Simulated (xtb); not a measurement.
Ga(H)2(NCO) (CH₂GaNO), SMILES O=C=[N][GaH2]. All values are semi-empirical tight-binding results from xtb (GFN2-xTB unless named), good for trends rather than for accurate numbers. Geometry: GFN2-xTB.

For metal compounds this method's bond lengths and energies can be far off.

**Question.** Estimate the properties. (The exact figures need the calculation; the answer reports its results.)

**Answer.** 
* **point group as xtb finds it**: C2v
* **orbital gap**: 5.20 eV
* **zero-point energy**: 14.9 kcal/mol
* **G − E(el) at 298.15 K (modified RRHO)**: -3.1 kcal/mol
